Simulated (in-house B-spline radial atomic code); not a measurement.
# Excitations of Sg6+ by several methods

Full response, energies in eV; labels give the largest channel, * marks a mixed state, a dash one above the method's threshold, and an imaginary frequency an unstable closed-shell reference. Computed with a B-spline radial code for spherical atoms: linear response of the closed shell [Rn] 5f14 with each method's own kernel (bare exchange for TDHF, static screening on G0W0 levels for BSE, the adiabatic kernel for functionals); scalar-relativistic (spin-free one-electron X2C), finite nucleus, no spin-orbit coupling, no double excitations, S, P, D and F terms only; shells from n = 4 respond. Only terms of natural parity with L up to 3 were computed.

Spin-orbit coupling is strong here, so these LS terms don't match observed levels.

| method | 5f → 6d 3P | 5f → 6d 3F | 5f → 6d 1F | α (bohr³) |
| --- | --- | --- | --- | --- |
| TDHF | 34.38 | 36.39 | 37.53 | 2.909 |
| BSE on G0W0@HF | 34.31 | 35.81 | 36.69 | 2.833 |
| LDA VWN5 | 33.45 | 33.86 | 34.52 | 2.933 |
| PBE | 33.41 | 33.85 | 34.59 | 2.946 |
| PBE0 | 33.86 | 34.68 | 35.49 | 2.93 |
| B3LYP (VWN-RPA) | ? | ? | ? | ? |
| CAM-B3LYP | 33.33 | 34.03 | 34.79 | 2.94 |
| LC-wPBE | 33.25 | 33.75 | 34.51 | 2.949 |
| wB97X | ? | ? | ? | ? |
| HSE06 | 33.83 | 34.66 | 35.47 | 2.934 |
| BHandHLYP | 33.87 | 35.04 | 35.91 | 2.923 |
| BLYP | 33.04 | 33.45 | 34.18 | 2.953 |
| PBEsol | 33.47 | 33.92 | 34.65 | 2.94 |
| BP86 | 33.55 | 33.97 | 34.72 | 2.943 |
| LDA exchange-only | 32.78 | 33.29 | 34.03 | 2.958 |
| B97-1 | 33.85 | 34.57 | 35.32 | 2.931 |
| RPBE | 33.42 | 33.87 | 34.63 | 2.948 |
| OLYP | 33.84 | 34.35 | 35.12 | 2.919 |

Task: What does wB97X give?

Result: 5f → 6d 3P: 33.97; 5f → 6d 3F: 34.66; 5f → 6d 1F: 35.42; α: 2.939 (eV, bohr³).

Task: What does B3LYP (VWN-RPA) give?

Result: 5f → 6d 3P: 33.47; 5f → 6d 3F: 34.18; 5f → 6d 1F: 34.95; α: 2.938 (eV, bohr³).

Time and hardware: 11 timed runs behind this took 5 to 9.1 s of wall time each (median 7.1 s), on one thread of Intel Xeon Platinum 8259CL (Skylake/Cascade Lake). The hosts were shared with other jobs.
